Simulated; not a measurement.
Reaction (ligand exchange at the Si–C bond): `OC(F)([SiH3])[SeH]` + `N[AsH2]` → `N[AsH][SiH3]` + `OC(F)[SeH]`

Computed with an electronic-structure code on PBE0-D4/def2-TZVP structures; ΔE is electronic, products minus reactants. CBS: MP2 limit from def2 TZ/QZ plus the TZ coupled-cluster correction, frozen cores. DFT in def2-TZVPP. B3LYP here is the variant with VWN-RPA as its local correlation; programs differ in this. HSE06 is defined as in plane-wave codes. For As, Se outer-core shells are correlated without core-valence functions, which leaves a few kJ/mol of doubt a bond. Scalar relativity is left out up to krypton. One conformer a species, not always the lowest.

Task: Is it downhill or uphill in electronic energy at CCSD(T)/CBS, and by how much? (Estimate.)

Result: Computed: Downhill: ΔE = -13.2 kcal/mol.

Task: What do these levels give: B97M-V, B3LYP-D4, r2SCANh-D4, r2SCAN0-D4, HSE06-D4, ωB97X-V, ωB97M-V, B2PLYP, PBE0, HSE06, HF/def2-QZVPP, HF/CBS(def2)? (An estimate is asked.)

Result: The calculation gave: B97M-V -13.7, B3LYP-D4 -13.5, r2SCANh-D4 -14.4, r2SCAN0-D4 -14.8, HSE06-D4 -15.1, ωB97X-V -13.2, ωB97M-V -12.8, B2PLYP -13.9, PBE0 -15.5, HSE06 -15.5, HF/def2-QZVPP -14.9, HF/CBS(def2) -14.9 kcal/mol.

Largest T1 diagnostic among the species: 0.012.

Leaving LDA and LC-ωPBE aside and taking each functional with its dispersion term where it has one, the values spread over 2.4 kcal/mol, from HSE06-D4 to ωB97M-V. LDA lies +1.4 kcal/mol from PBE without D4. From r2SCAN to r2SCAN0 (25 % exact exchange), in def2-TZVPP and without D4, ΔE moves by −0.8 kcal/mol. The D4 term adds +0.8 kcal/mol with B3LYP and +0.4 kcal/mol with PBE0; it sums over pairs of atoms, weighted by their polarisabilities, and B3LYP, whose exchange is more repulsive, gets the larger term.

Wall-clock times of runs on species here (6 to 10 atoms): LC-wPBE/def2-TZVPP single point (4 runs), 1.8 to 11 s each; r2SCAN0-D4/def2-TZVPP single point (4 runs), 2.3 to 20 s each; B3LYP-D4/def2-TZVPP single point (4 runs), 2.8 to 14 s each; wB97M-V/def2-TZVPP single point (4 runs), 6 to 36 s each; PBE0-D4/def2-TZVP relaxation (4 runs), 14 s to 2 min each; PBE0-D4/def2-TZVP vibrational analysis (4 runs), 45 s to 5.5 min each. They ran on 2 to 4 threads of various AMD EPYC, Arm Neoverse and Intel Xeon processors. The hosts were shared with other jobs. The program was a development build.
